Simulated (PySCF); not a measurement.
Compound: Mo(NCMe)(CO)5, C7H3MoNO5 (singlet state).
Cartesian coordinates in Å at the PBE0-D3(BJ)/def2-SVP level; atoms count from 1:
```
atom  x, y, z in Å
Mo1   -0.0057   -0.0003   -1.1906
N2     0.0046    0.0006    0.9774
C3     0.0085    0.0019    2.1330
C4     0.0112    0.0037    3.5807
H5    -0.7192   -0.7255    3.9609
H6    -0.2541    1.0022    3.9579
H7     1.0092   -0.2644    3.9573
C8    -0.0141   -0.0032   -3.1794
O9    -0.0185   -0.0065   -4.3293
C10    2.0404   -0.0146   -1.2151
O11    3.1841   -0.0228   -1.2589
C12   -2.0514    0.0124   -1.1992
O13   -3.1956    0.0178   -1.2326
C14    0.0053    2.0455   -1.2099
O15    0.0100    3.1895   -1.2474
C16   -0.0183   -2.0465   -1.2035
O17   -0.0250   -3.1905   -1.2411
```

Computed at PBE0/pcSseg-1 (def2-TZVP on Mo) (PySCF, non-relativistic but for the core potentials past Kr), with Q(14N) = 0.02044 b, Q(17O) = −0.0256 b: N2, 14N (I = 1): χzz = -2.831 MHz, η = 0.000; O9, 17O (I = 5/2): χzz = 0.829 MHz, η = 0.004; O11, 17O (I = 5/2): χzz = 1.592 MHz, η = 0.071.

(1) Find the zero-field quadrupole resonance frequencies of 14N at N2.

(2) Find the zero-field quadrupole resonance frequencies of 17O at O9.

(3) Where would the pure quadrupole (NQR) lines of 17O at O11 fall for the rigid, isolated species?

## Answers

(1) From ν± = (3/4)|χ|(1 ± η/3) and ν0 = |χ|η/2: ν+ 2.123 MHz, ν− 2.123 MHz (nitrogen bonded to C and Mo).

(2) From the eigenvalues of H = χ/[4I(2I − 1)] × [3Iz² − I(I + 1) + η(Ix² − Iy²)], steps between neighbouring levels, labelled as for η = 0: ±1/2↔±3/2 0.124 MHz, ±3/2↔±5/2 0.249 MHz (oxygen bonded to C).

(3) From the eigenvalues of H = χ/[4I(2I − 1)] × [3Iz² − I(I + 1) + η(Ix² − Iy²)], steps between neighbouring levels, labelled as for η = 0: ±1/2↔±3/2 0.240 MHz, ±3/2↔±5/2 0.477 MHz (oxygen bonded to C).

In a crystal, neighbours and librations shift these lines. Atoms past krypton carry effective core potentials; spin–orbit coupling is left out. With so small a basis the couplings can be 20 % off.

Cost: the PBE0/pcSseg-1 Mo:def2-TZVP NMR shielding run behind this (17 atoms in its input) took 61 s on 2 threads of AMD EPYC 9R45, with a peak memory of 2.2 GiB. The host was shared with other jobs, which can slow a run.
